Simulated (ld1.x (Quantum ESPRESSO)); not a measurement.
**Pseudopotential generation for Zn: PAW, PBE, fully relativistic.**

The input file (ld1.x (Quantum ESPRESSO) 7.5):

```
&input
   title='Zn', zed=30., rel=2, dft='PBE', iswitch=3,
   config='[Ar] 3d10 4s2 4p0', rel_dist='average',
   nld=5, rlderiv=2.40, eminld=-8.0, emaxld=5.0, deld=0.04
 /
 &inputp
   pseudotype=3, lpaw=.true., tm=.true., lloc=-1, rcloc=1.40,
   nlcc=.true., rcore=1.10,
   which_augfun='PSQ', rmatch_augfun=1.10,
   file_pseudopw='Zn.UPF', file_wfcaegen='ae.wfc', file_wfcncgen='nc.wfc', file_beta='beta', file_chi='chi', file_wfcusgen='us.wfc'
 /
6
4S  1  0   2.00   0.00  2.00  2.20  0.0
4S  1  0   0.00   0.95  2.00  2.20  0.0
3P  2  1   6.00   0.00  1.00  1.15  0.0
4P  3  1   0.00   0.00  1.00  1.15  0.0
3D  3  2  10.00   0.00  1.05  1.25  0.0
3D  3  2   0.00   0.50  1.05  1.25  0.0
 &test
   configts(1)='3p6 3d10 4s2 4p0'
 /
```

Command:

```bash
ld1.x < Zn.in > Zn.out
```

Resulting log (shortened: banner, matrices, multipoles, cross overlaps and the repeated all-electron block are left out):

```
Program LD1 v.7.5
     --------------------------- All-electron run ----------------------------

     Zn
     dirac relativistic calculation

     atomic number is 30.00
     dft =PBE   lsd =0 sic =0 latt =0  beta=0.20 tr2=1.0E-14
     Exchange-correlation= PBE
                           (   1   4   3   4   0   0   0)
     mesh =1201 r(mesh) =  99.36527 a.u. xmin = -7.00 dx = 0.01250
     1 Ry =  13.60569312 eV, c = 137.03599908

     n l j   nl                  e(Ry)          e(Ha)          e(eV)
     Spin orbit split results
     1 0 0.5 1S 1( 2.00)      -699.9404      -349.9702     -9523.1746
     2 0 0.5 2S 1( 2.00)       -85.1048       -42.5524     -1157.9093
     2 1 0.5 2P 1( 2.00)       -74.9447       -37.4723     -1019.6743
     2 1 1.5 2P 1( 4.00)       -73.1901       -36.5950      -995.8018
     3 0 0.5 3S 1( 2.00)        -9.4956        -4.7478      -129.1944
     3 1 0.5 3P 1( 2.00)        -6.2799        -3.1399       -85.4421
     3 1 1.5 3P 1( 4.00)        -6.0546        -3.0273       -82.3776
     3 2 1.5 3D 1( 4.00)        -0.7610        -0.3805       -10.3541
     3 2 2.5 3D 1( 6.00)        -0.7348        -0.3674        -9.9976
     4 0 0.5 4S 1( 2.00)        -0.4394        -0.2197        -5.9781
     4 1 0.5 4P 1( 0.00)        -0.0850        -0.0425        -1.1559
     4 1 1.5 4P 1( 0.00)        -0.0806        -0.0403        -1.0968
     Averaged results
     1 0     1S 1( 2.00)      -699.9404      -349.9702     -9523.1746
     2 0     2S 1( 2.00)       -85.1048       -42.5524     -1157.9093
     2 1     2P 1( 6.00)       -73.7749       -36.8875     -1003.7593
     3 0     3S 1( 2.00)        -9.4956        -4.7478      -129.1944
     3 1     3P 1( 6.00)        -6.1297        -3.0649       -83.3991
     3 2     3D 1(10.00)        -0.7453        -0.3726       -10.1402
     4 0     4S 1( 2.00)        -0.4394        -0.2197        -5.9781
     4 1     4P 1( 0.00)        -0.0821        -0.0410        -1.1165

     final scf error:  9.4E-15 reached in  27 iterations

     Etot =   -3592.171991 Ry,   -1796.085996 Ha,  -48873.989757 eV

     Ekin =    3658.908404 Ry,    1829.454202 Ha,   49781.984913 eV
     Encl =   -8666.167699 Ry,   -4333.083849 Ha, -117909.218259 eV
     Eh   =    1558.237903 Ry,     779.118951 Ha,   21200.906719 eV
     Exc  =    -143.150600 Ry,     -71.575300 Ha,   -1947.663130 eV

     normalization and overlap integrals

     s(1S/1S) =  1.000000  <r> =   0.0503  <r2> =    0.0034  r(max) =   0.0329
     s(2S/2S) =  1.000000  <r> =   0.2260  <r2> =    0.0603  r(max) =   0.1894
     s(2P/2P) =  1.000000  <r> =   0.1959  <r2> =    0.0472  r(max) =   0.1513
     s(2P/2P) =  1.000000  <r> =   0.1993  <r2> =    0.0487  r(max) =   0.1532
     s(3S/3S) =  1.000000  <r> =   0.6809  <r2> =    0.5360  r(max) =   0.5908
     s(3P/3P) =  1.000000  <r> =   0.7060  <r2> =    0.5893  r(max) =   0.5835
     s(3P/3P) =  1.000000  <r> =   0.7168  <r2> =    0.6076  r(max) =   0.5983
     s(3D/3D) =  1.000000  <r> =   0.9064  <r2> =    1.1183  r(max) =   0.5620
     s(3D/3D) =  1.000000  <r> =   0.9151  <r2> =    1.1423  r(max) =   0.5691
     s(4S/4S) =  1.000000  <r> =   2.6548  <r2> =    8.2944  r(max) =   2.0882
     s(4P/4P) =  1.000000  <r> =   4.2846  <r2> =   22.6720  r(max) =   3.0383
     s(4P/4P) =  1.000000  <r> =   4.3711  <r2> =   23.5960  r(max) =   3.1152

     ------------------------ End of All-electron run ------------------------

     --------------------- Generating PAW atomic setup --------------------

      Generating local potential from pseudized AE potential:
      Matching radius rcloc =   1.4000

      Local pseudo, rcloc= 1.417 Estimated cut-off energy=    12.38 Ry

      Computing core charge for nlcc:

       r > 1.10 : true rho core
       r < 1.10 : rho core = a sin(br)/r    a=   1.50  b=   2.46

      Integrated core pseudo-charge :   0.85

     Fully relativistic calculation: |psi|^2

     Wfc 4S LC norm =  0.99996240 SC norm =  0.00003493 missing  0.00000267
     Speed at rcutus      0.491 a.u.,  v/c =  0.003580,  (v/c)^2 =  0.00001281

     Wfc 3P LC norm =  0.99955085 SC norm =  0.00044914 missing  0.00000000
     Speed at rcutus      0.757 a.u.,  v/c =  0.005527,  (v/c)^2 = -0.00003055

     Wfc 3P LC norm =  0.99956158 SC norm =  0.00043842 missing  0.00000001
     Speed at rcutus      0.728 a.u.,  v/c =  0.005309,  (v/c)^2 = -0.00002819

     Wfc 4P LC norm =  0.99998584 SC norm =  0.00001384 missing  0.00000032
     Speed at rcutus      0.276 a.u.,  v/c =  0.002016,  (v/c)^2 =  0.00000406

     Wfc 4P LC norm =  0.99998642 SC norm =  0.00001000 missing  0.00000358
     Speed at rcutus      0.253 a.u.,  v/c =  0.001845,  (v/c)^2 =  0.00000341

     Wfc 3D LC norm =  0.99970446 SC norm =  0.00029552 missing  0.00000001
     Speed at rcutus      1.082 a.u.,  v/c =  0.007894,  (v/c)^2 =  0.00006232

     Wfc 3D LC norm =  0.99970802 SC norm =  0.00029147 missing  0.00000051
     Speed at rcutus      1.092 a.u.,  v/c =  0.007967,  (v/c)^2 =  0.00006348
      Wfc-us  4S rcutus= 2.223  Estimated cut-off energy=     9.14 Ry
      Wfc-us  4S rcutus= 2.223  Estimated cut-off energy=    12.29 Ry
      Wfc-us  3P rcutus= 1.160  Estimated cut-off energy=    62.50 Ry
      Wfc-us  3P rcutus= 1.160  Estimated cut-off energy=    62.34 Ry
      Wfc-us  4P rcutus= 1.160  Estimated cut-off energy=   116.36 Ry
      Wfc-us  4P rcutus= 1.160  Estimated cut-off energy=   115.56 Ry
      Wfc-us  3D rcutus= 1.251  Estimated cut-off energy=    74.27 Ry
      Wfc-us  3D rcutus= 1.251  Estimated cut-off energy=    74.23 Ry
      Wfc-us  3D rcutus= 1.251  Estimated cut-off energy=    92.62 Ry
      Wfc-us  3D rcutus= 1.251  Estimated cut-off energy=    91.47 Ry

     Required augmentation: PSQ   radius:    1.100000

     Q pseudized with Bessel functions
     Expected ecutrho=     358.5972 due to l1=  2   l2=  2

     Estimated PAW energy = -452.128940 Ryd

     ------------------- End of pseudopotential generation -------------------

     Computing logarithmic derivative in   2.41107
     Computing logarithmic derivative in   2.41107
     Computing the partial wave expansion
     R is outside the sphere for l=    0 j= 0.50
     R is outside the sphere for l=    0 j= 0.50
     R is outside the sphere for l=    1 j= 0.50
     R is outside the sphere for l=    1 j= 0.50
     R is outside the sphere for l=    1 j= 1.50
     R is outside the sphere for l=    1 j= 1.50
     R is outside the sphere for l=    2 j= 1.50
     R is outside the sphere for l=    2 j= 1.50
     R is outside the sphere for l=    2 j= 2.50
     R is outside the sphere for l=    2 j= 2.50

     ---------------------- Testing the pseudopotential ----------------------

     Zn
     dirac relativistic calculation

     atomic number is 30.00   valence charge is 18.00
     dft = SLA  PW   PBX  PBC   lsd =0 sic =0 latt =0  beta=0.20 tr2=1.0E-14
     mesh =1201 r(mesh) =  99.36527 xmin = -7.00 dx = 0.01250

     n l  j  nl             e AE (Ry)       e PS (Ry)    De AE-PS (Ry)
     2 1 0.5 3P   1( 2.00)       -6.27988       -6.27988        0.00000
     2 1 1.5 3P   1( 4.00)       -6.05464       -6.05465        0.00000
     3 2 1.5 3D   1( 4.00)       -0.76101       -0.76101        0.00000
     3 2 2.5 3D   1( 6.00)       -0.73481       -0.73482        0.00001
     1 0 0.5 4S   1( 2.00)       -0.43938       -0.43938        0.00000
     3 1 0.5 4P   1( 0.00)       -0.08496       -0.08495       -0.00001
     3 1 1.5 4P   1( 0.00)       -0.08061       -0.08061       -0.00000

     eps = 5.0E-17  iter =  6

     Etot =   -3592.171991 Ry,   -1796.085996 Ha,  -48873.989757 eV
     Etotps =  -452.128960 Ry,    -226.064480 Ha,   -6151.527887 eV

     Ekin =     427.729685 Ry,     213.864843 Ha,    5819.558840 eV
     Encl =   -1052.900247 Ry,    -526.450123 Ha,  -14325.437643 eV
     Ehrt =     316.192202 Ry,     158.096101 Ha,    4302.014070 eV
     Ecxc =    -143.150601 Ry,     -71.575301 Ha,   -1947.663153 eV
     (Ecc =      -0.746915 Ry,      -0.373457 Ha,     -10.162290 eV)

     ---------------------- End of pseudopotential test ----------------------
```

Generation and configuration tests took about 2 s on one core of a shared server CPU.
